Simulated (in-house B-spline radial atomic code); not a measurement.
Whole-atom quantities along the 82-electron series, configuration [Xe] 4f14 5d10 5f2 6s2. Computed with an all-electron radial atomic-structure program (B-spline basis): non-relativistic Hartree-Fock, average of the configuration, point nuclei.

For ions that NIST doesn't list, the configuration is carried over from the isoelectronic series.

This level leaves out relativity, spin-orbit splitting included, which matters for heavy ions.

```
  ion    Z  E/Z² (Eh)  Σ<r²> (bohr²)  n(0)/Z³ (bohr⁻³)  Lamb diamagnetic shielding (ppm)  repulsion over attraction
Bk15+   97    -3.0861         20.471           0.72322                           12451.5                    0.14651
Cf16+   98          ?              ?                 ?                                 ?                          ?
Es17+   99    -3.1076         18.651           0.72377                             12768                    0.14458
Fm18+  100    -3.1181         17.844           0.72404                           12926.2                    0.14362
Md19+  101          ?              ?                 ?                                 ?                          ?
No20+  102    -3.1388         16.399           0.72456                           13242.4                    0.14171
Lr21+  103          ?              ?                 ?                                 ?                          ?
Rf22+  104    -3.1588         15.141           0.72507                           13558.4                    0.13983
Db23+  105    -3.1686         14.572           0.72532                           13716.4                    0.13889
Sg24+  106    -3.1783         14.037           0.72557                           13874.3                    0.13796
Bh25+  107    -3.1878         13.534           0.72581                           14032.1                    0.13704
Hs26+  108    -3.1972          13.06           0.72605                             14190                    0.13612
Mt27+  109    -3.2065         12.612           0.72629                           14347.8                    0.13522
Ds28+  110    -3.2156         12.189           0.72652                           14505.5                    0.13432
Rg29+  111    -3.2246         11.789           0.72675                           14663.3                    0.13342
```

(1) Fill in the row of Cf16+.

(2) Fill in the row of Md19+.

(3) Fill in the row of Lr21+.

(4) With what power of Z does the column «Σ<r²> (bohr²)» change over this range?

Results:

(1) E/Z² (Eh): -3.0969; Σ<r²> (bohr²): 19.524; n(0)/Z³ (bohr⁻³): 0.7235; Lamb diamagnetic shielding (ppm): 12609.8; repulsion over attraction: 0.14555.

(2) E/Z² (Eh): -3.1285; Σ<r²> (bohr²): 17.096; n(0)/Z³ (bohr⁻³): 0.7243; Lamb diamagnetic shielding (ppm): 13084.3; repulsion over attraction: 0.14267.

(3) E/Z² (Eh): -3.1489; Σ<r²> (bohr²): 15.749; n(0)/Z³ (bohr⁻³): 0.72482; Lamb diamagnetic shielding (ppm): 13400.4; repulsion over attraction: 0.14077.

(4) A fit of the logarithm of its size against log Z from Z = 97 to 111 has slope -4.08. Unscreened non-relativistic hydrogenic orbitals would give -2.

Run times: 15 timed runs behind this needed 0.08 to 0.14 s of wall time each (median 0.13 s), on one thread (processor not recorded).
